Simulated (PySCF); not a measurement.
Mayer bond orders and bond lengths

Compound: C3H3O3S (charge -1).
Numbering: `[CH:1]#[C:2][CH2:3][S:4](=[O:5])(=[O:6])[O-:7]` (hydrogens: H8 on C1; H9, H10 on C3)

Cartesian coordinates in Å at the GFN2-xTB level; atoms count from 1:
```xyz
10
C3H3O3S angstrom
C      2.3003    0.0194    0.0008
C      1.1838   -0.3704    0.2030
C     -0.1432   -0.8129    0.4335
S     -1.2751    0.6618    0.2757
O     -2.5900    0.0765    0.5382
O     -1.1008    1.1309   -1.0931
O     -0.8299    1.5962    1.3018
H      3.2572    0.4078   -0.1823
H     -0.3008   -1.1847    1.4412
H     -0.4925   -1.5201   -0.3127
```

Bond orders from the PBE0/pcSseg-1 density (PySCF). Isolated species at its GFN2-xTB geometry, gas phase. The pcSseg-1 basis has no diffuse functions, a weakness for an anion.

**Question.** Where do the orders between heavy atoms depart from those drawn in the SMILES?

**Answer.** The largest departure is 0.672, at S4–O7 (drawn single, 1.672). Drawn single, order above 1.12: S4–O7 (1.672). Drawn single, order below 0.88: C3–S4 (0.822). Drawn double or triple, more than 0.30 short of the drawn order: C1–C2 (2.545), S4–O5 (1.641) and S4–O6 (1.672). The SMILES, with its formal charges, is one Lewis structure only.

**Question.** Set the Mayer orders of the bonds between heavy atoms beside their lengths.

**Answer.** 
```json
{"bond": "C1–C2", "drawn as": "triple", "length (Å)": "1.200", "Mayer order": "2.545"}
{"bond": "C2–C3", "drawn as": "single", "length (Å)": "1.418", "Mayer order": "1.067"}
{"bond": "C3–S4", "drawn as": "single", "length (Å)": "1.866", "Mayer order": "0.822"}
{"bond": "S4–O5", "drawn as": "double", "length (Å)": "1.463", "Mayer order": "1.641"}
{"bond": "S4–O6", "drawn as": "double", "length (Å)": "1.457", "Mayer order": "1.672"}
{"bond": "S4–O7", "drawn as": "single", "length (Å)": "1.457", "Mayer order": "1.672"}
```

Bonds between the same two heavy elements. C–C: lowest C2–C3 (1.067, 1.418 Å), highest C1–C2 (2.545, 1.200 Å). O–S: lowest S4–O5 (1.641, 1.463 Å), highest S4–O6 and S4–O7 (1.672, 1.457 Å). Bonds named together lie within 0.004.

**Question.** And the bonds to hydrogen?

**Answer.** C–H: 0.92 to 1.14 (3 bonds).

**Question.** Sum the orders of all bonds at each heavy atom with more than one neighbour and set the sums beside the valence in the SMILES.

**Answer.** C1 3.689 (drawn 4), C2 3.612 (drawn 4), C3 3.724 (drawn 4), S4 5.807 (drawn 6). Orders between atoms that aren't bonded are not in these sums.

The Mayer order sums products of elements of PS (density times overlap matrix) between the two atoms' basis functions, so it depends on the basis set.

Cost: the PBE0/pcSseg-1 NMR shielding run behind this (10 atoms in its input) took 20 s of wall time on one thread (processor not recorded).
